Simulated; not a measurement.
Calculated with an electronic-structure code (gas phase, PBE0-D4/def2-TZVP geometries, no zero-point term in ΔE). CCSD(T)/CBS adds triple-zeta CCSD(T) − MP2 to the extrapolated MP2 energy (def2 sets, frozen cores). This one scheme is used for every species. Functionals use def2-TZVPP. One conformer a species, not always the lowest.

Consider the hydrogenolysis of a C–C bond: `OCC1=CB1` + H₂ → `B1C=C1` + CH₃OH.

`OCC1=CB1`:

```xyz
10

O     1.024    1.067   -1.487
C    -0.209    0.782   -0.874
C    -0.114   -0.135    0.274
C    -0.852   -0.658    1.275
B     0.538   -1.095    1.184
H     1.563    0.273   -1.442
H    -0.638    1.736   -0.552
H    -0.922    0.345   -1.592
H    -1.858   -0.590    1.665
H     1.469   -1.724    1.550
```

H₂:

```xyz
2

H     0.031   -0.346    0.136
H    -0.031    0.346   -0.136
```

`B1C=C1`:

Z-matrix (Å, degrees):
```
B
C 1 1.467
C 1 1.467 2 54.6
H 1 1.182 2 152.7 3 -180.0
H 2 1.081 1 158.4 3 180.0
H 3 1.081 1 158.3 2 180.0
```

CH₃OH:

Z-matrix (Å, degrees):
```
C
O 1 1.409
H 1 1.097 2 112.4
H 1 1.090 2 107.0 3 -118.5
H 1 1.097 2 112.4 3 123.0
H 2 0.959 1 108.5 3 -61.6
```

| level | ΔE (kJ/mol) | difference from CCSD(T)/CBS |
| --- | --- | --- |
| r2SCAN-D4 | -24.3 | 7.0 |
| B97M-V | -31.0 | 0.3 |
| PBE0-D4 | -26.0 | 5.3 |
| BHLYP-D4 | -35.0 | -3.7 |
| B2PLYP | -34.3 | -3.0 |
| revPBE | -31.3 | 0.0 |
| BLYP | -36.1 | -4.8 |
| r2SCANh | -27.5 | 3.8 |
| r2SCAN0 | -29.7 | 1.6 |
| CAM-B3LYP | -36.2 | -4.9 |
| RPA@PBE/def2-TZVPP | -33.7 | -2.4 |
| HF/def2-SVP | -51.5 | -20.2 |
| CCSD(T)/def2-SVP | -30.4 | 0.9 |
| HF/def2-TZVPP | -52.6 | -21.3 |
| SCS-MP2/def2-QZVPP | -32.4 | -1.1 |
| HF/CBS(def2) | -53.0 | -21.7 |
| CCSD(T)/CBS | -31.3 | 0 |

What do rigid-rotor, harmonic-oscillator terms from PBE0-D4/def2-TZVP frequencies (298.15 K, 1 bar) make of the CCSD(T)/CBS value? (An estimate is asked.)

Computed: ΔZPE = +20.5 kJ/mol, ΔH = -14.7 kJ/mol, ΔS = 36 J/(mol·K), ΔG = -25.5 kJ/mol.

Largest T1 diagnostic among the species: 0.010.

The D4 term adds +8.6 kJ/mol with B3LYP and +4.8 kJ/mol with PBE0; it sums over pairs of atoms, weighted by their polarisabilities, and B3LYP, whose exchange is more repulsive, gets the larger term. In def2-TZVPP, CCSD(T) changes the Hartree–Fock value by +21.3 kJ/mol (the triples alone add +4.9 kJ/mol) and MP2 changes it by +26.5 kJ/mol.

B3LYP here is the variant with VWN-RPA as its local correlation; programs differ in this.

CCSD(T)/CBS has its own doubt, a few kJ/mol and more with outer-core shells, so smaller differences from it don't rank the levels.

Wall times of runs on species here (2 to 10 atoms): CCSD(T)/def2-SVP single point (4 runs), 0.1 to 4.7 s each; BHLYP-D4/def2-TZVPP single point (4 runs), 0.1 to 3.1 s each; B97M-V/def2-TZVPP single point (4 runs), 0.15 to 8.5 s each; CCSD(T)/def2-TZVPP single point (4 runs), 0.1 to 91 s each; PBE0-D4/def2-TZVP vibrational analysis (4 runs), 0.15 s to 2.7 min each; CCSD(T)/def2-QZVPP single point (3 runs), 0.15 s to 4.5 min each. They ran on 2 threads of Arm Neoverse V2 or Intel Xeon Platinum 8375C (where recorded). Some hosts were shared with other jobs. The program was a development build.
